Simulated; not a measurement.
Consider the formal exchange of groups at the Sb–C bond: `C[CH2][SbH][SiH3]` + `CC(N)S` → `[NH2][SbH][SiH3]` + `CCC(C)S`.

Calculated with an electronic-structure code (gas phase, PBE0-D4/def2-TZVP geometries, no zero-point term in ΔE). CCSD(T)/CBS is the MP2 limit (def2-TZVPP, def2-QZVPP) plus CCSD(T) − MP2 in def2-TZVPP, frozen cores. DFT in def2-TZVPP. B3LYP here is the variant with VWN-RPA as its local correlation; programs differ in this. def2 core potentials past Kr. For Sb outer-core shells are correlated without core-valence functions, which leaves a few kJ/mol of doubt a bond. Each species was taken in one conformer, which may not be the lowest.

`C[CH2][SbH][SiH3]`:

Z-matrix (Å, degrees):
```
C
C 1 1.518
H 1 1.094 2 111.1
H 1 1.093 2 111.5 3 -119.8
H 1 1.093 2 111.7 3 120.0
Sb 2 2.180 1 111.9 3 -178.3
H 2 1.093 1 111.2 3 -60.0
H 2 1.091 1 111.6 3 60.3
Si 6 2.570 2 94.2 1 -165.8
H 6 1.713 2 93.8 1 -74.8
H 9 1.489 6 111.8 2 42.7
H 9 1.489 6 109.1 2 -77.0
H 9 1.488 6 110.3 2 164.0
```

`CC(N)S`:

Cartesian coordinates in Å:
```
C 0.300 0.157 1.027
C -0.208 0.274 -0.399
N 0.658 -0.280 -1.415
S -1.805 -0.590 -0.627
H -0.380 0.629 1.741
H 0.417 -0.893 1.306
H 1.273 0.652 1.112
H -0.365 1.326 -0.648
H 0.919 -1.231 -1.180
H 1.502 0.270 -1.504
H -2.311 -0.315 0.586
```

`[NH2][SbH][SiH3]`:

Z-matrix (Å, degrees):
```
Si
Sb 1 2.588
H 1 1.489 2 109.7
H 1 1.490 2 110.4 3 -119.0
H 1 1.489 2 111.2 3 120.0
N 2 2.046 1 98.2 3 81.2
H 2 1.711 1 90.0 3 175.0
H 6 1.012 2 113.7 1 24.7
H 6 1.012 2 110.7 1 -97.0
```

`CCC(C)S`:

```xyz
15

C     0.755   -1.228    1.275
C     0.063    0.051    0.845
C    -0.015    0.261   -0.661
C    -0.640    1.602   -1.005
S    -1.011   -1.008   -1.516
H     0.862   -1.267    2.361
H     0.188   -2.110    0.971
H     1.757   -1.301    0.842
H     0.599    0.912    1.263
H    -0.952    0.085    1.255
H     0.992    0.216   -1.087
H    -0.652    1.773   -2.082
H    -1.669    1.656   -0.638
H    -0.074    2.409   -0.533
H    -0.202   -2.054   -1.291
```

| level | ΔE (kJ/mol) | difference from CCSD(T)/CBS |
| --- | --- | --- |
| PBE-D4 | -33.4 | 1.5 |
| revPBE-D4 | -33.6 | 1.3 |
| B3LYP-D4 | -35.3 | -0.4 |
| B2PLYP | -35.6 | -0.7 |
| BLYP | -34.7 | 0.2 |
| B3LYP | -34.7 | 0.2 |
| CAM-B3LYP | -36.6 | -1.7 |
| RPA@PBE/def2-TZVPP | -33.8 | 1.1 |
| MP2/def2-QZVPP | -34.7 | 0.2 |
| MP2/CBS(def2) | -34.8 | 0.1 |
| CCSD(T)/CBS | -34.9 | 0 |

Largest T1 diagnostic among the species: 0.014.

At CCSD(T), def2-SVP lies +8.2 kJ/mol from the extrapolated value and def2-TZVPP +1.0 kJ/mol. Leaving LDA and LC-ωPBE aside and taking each functional with its dispersion term where it has one, the values, not all of them listed here, spread over 12.2 kJ/mol, from B97M-V to HSE06-D4.

CCSD(T)/CBS has its own doubt, a few kJ/mol and more with outer-core shells, so smaller differences from it don't rank the levels.

Wall times of runs on species here (9 to 15 atoms): revPBE-D4/def2-TZVPP single point (4 runs), 2 to 4.2 s each; PBE-D4/def2-TZVPP single point (4 runs), 2.5 to 6 s each; B3LYP-D4/def2-TZVPP single point (4 runs), 4.9 to 10 s each; B97M-V/def2-TZVPP single point (4 runs), 9.5 to 15 s each; MP2/def2-QZVPP single point (4 runs), 25 to 42 s each; CCSD(T)/def2-TZVPP single point (4 runs), 2.5 to 7.8 min each. They ran on 2 to 4 threads of various Arm Neoverse and Intel Xeon processors. The hosts were shared, so the times are rough. The program was a development build.
